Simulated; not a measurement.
Redistribution: C2H4ClF + C2H4FI → C2H4ClI + C2H4F2

Species: C2H4ClF (1-chloro-1-fluoroethane) `CC(F)Cl`, singlet; C2H4FI (1-fluoro-2-iodoethane) `FCCI`, singlet; C2H4ClI `CC(Cl)I`, singlet; C2H4F2 (1,2-difluoroethane) `FCCF`, singlet. The partners trade F for I; both sit on C, so the bond types are kept.

Shapes, held fixed at every level: PBE0-D4/def2-TZVP. Flexible molecules stand in one conformer, not always the lowest. Programs: an electronic-structure code. The zero-point and thermal change to 298 K, harmonic and unscaled (PBE0-D4/def2-TZVP), is -0.1 kJ/mol.

```
                level                   kind  ΔH(298 K) (kJ/mol)  less CCSD(T)/def2-TZVPP core time (sum over the molecules)
     SPW92/def2-TZVPP                    LDA               +30.4                     +0.7                               13 s
    PBE-D4/def2-TZVPP                    GGA               +28.1                     -1.6                               24 s
 r2SCAN-D4/def2-TZVPP               meta-GGA               +31.9                     +2.2                               40 s
  B3LYP-D4/def2-TZVPP          global hybrid               +27.0                     -2.7                               33 s
  BHLYP-D4/def2-TZVPP          global hybrid               +28.2                     -1.5                               30 s
r2SCAN0-D4/def2-TZVPP          global hybrid               +32.0                     +2.3                               38 s
     CCSD(T)/def2-SVP  coupled cluster or CI               +30.9                     +1.2                               35 s
   CCSD(T)/def2-TZVPP  coupled cluster or CI               +29.7                      0.0                             13 min
```

The highest level, CCSD(T)/def2-TZVPP, gives ΔH(298 K) = +29.7 kJ/mol; the levels span +27.0 to +32.0. The column of differences is taken from that level and isn't an error. No measured value is set beside it here. For atoms past krypton def2 sets carry core potentials with scalar relativity. Correlated rows may include outer-core shells of I, which these sets cover unevenly. Core time is wall time times threads, on shared x86 and Arm servers, and rough.

Time and hardware: 36 timed runs behind this (inputs of 8 atoms) needed 0.9 s to 2.1 min of wall time each (median 3.5 s), on 2 to 4 threads of Arm Neoverse V2 (where recorded). Among them: PBE-D4/def2-TZVPP single point (4 runs), 0.9 to 3.7 s each; BHLYP-D4/def2-TZVPP single point (4 runs), 1 to 4.2 s each; B3LYP-D4/def2-TZVPP single point (4 runs), 1.1 to 3.9 s each; r2SCAN0-D4/def2-TZVPP single point (4 runs), 1.6 to 4.3 s each; CCSD(T)/def2-TZVPP single point (4 runs), 22 s to 1.7 min each; PBE0-D4/def2-TZVP vibrational analysis (4 runs), 32 s to 2.1 min each. Each time covers all that its run computed. Some hosts were shared with other jobs. The program was a development build.
